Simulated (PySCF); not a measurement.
Species: In(NCMe)Cl3, C2H3Cl3InN.
Bonds: In1–N2, In1–Cl8, In1–Cl9, In1–Cl10, N2–C3, C3–C4. Hydrogens: H5, H6, H7 on C4.

Computed by this run: PBE0-D3(BJ)/def2-SVP geometry optimisation, gas phase, def2 core potentials past Kr (PySCF 2.14.0); density fitting, grid level 1; the optimiser is geomeTRIC in internal coordinates, started from a GFN2-xTB structure with every atom displaced at random (about 0.03 Å).

Step 0: E = -46327.7821 eV
```
atom  x, y, z in Å  |  force x, y, z in eV/Å
In1     0.0606   -0.0742   -2.6028   -0.707   1.580   0.516
N2     -0.0290   -0.0093   -0.2344   -0.233  -0.098  -3.919
C3     -0.0659   -0.0059    0.8907    1.296   0.084   3.754
C4      0.1019    0.0039    2.3299   -4.712  -0.889  -0.458
H5     -1.0313   -0.0565    2.6773    2.114   0.114  -0.127
H6      0.4778    0.9164    2.6963    0.901   1.409   0.499
H7      0.5747   -0.8830    2.6990    0.701  -0.687   0.233
Cl8     2.3365    0.0198   -2.8442    0.727  -0.004  -0.125
Cl9    -1.1503    2.0009   -2.7918    0.375  -0.640  -0.109
Cl10   -1.1503   -1.9890   -2.8155   -0.462  -0.869  -0.264
```

**Question.** Estimate the geometry and energy of step 1. (The exact step hangs on the optimiser's Hessian estimate; all steps are aligned on step 0, rigid shifts and turns removed.)

**Answer.** E = -46328.1915 eV, largest force 0.744 eV/Å
```
atom  x, y, z in Å  |  force x, y, z in eV/Å
In1     0.0388   -0.0506   -2.5972   -0.105   0.124   0.250
N2     -0.0156   -0.0080   -0.2309   -0.099  -0.086  -0.157
C3     -0.0375   -0.0075    0.9207    0.348   0.032   0.144
C4      0.0335   -0.0015    2.3689   -0.739  -0.048  -0.077
H5     -0.9894   -0.0530    2.7806    0.060   0.010  -0.070
H6      0.4810    0.9365    2.7218    0.221  -0.077   0.008
H7      0.5680   -0.8927    2.7211    0.229   0.086   0.018
Cl8     2.3576    0.0508   -2.8985   -0.011  -0.064   0.001
Cl9    -1.1214    1.9677   -2.8658   -0.027  -0.041  -0.094
Cl10   -1.1904   -2.0184   -2.9163    0.121   0.062  -0.024
```

The energy changes by -0.4094 eV. The first-order estimate −F·Δx gives -0.7575 eV and the mean of the old and new forces, exact on a quadratic surface, -0.4089 eV. The step makes an angle of 65° with the force vector and moves no atom by more than 0.112 Å.

The cost below is that of the whole optimisation. Hardware: AMD EPYC 9R14, one thread, shared host with 192 logical CPUs at a one-minute load of 54. Cost: 1.7 min, 0.55 GiB resident at most.
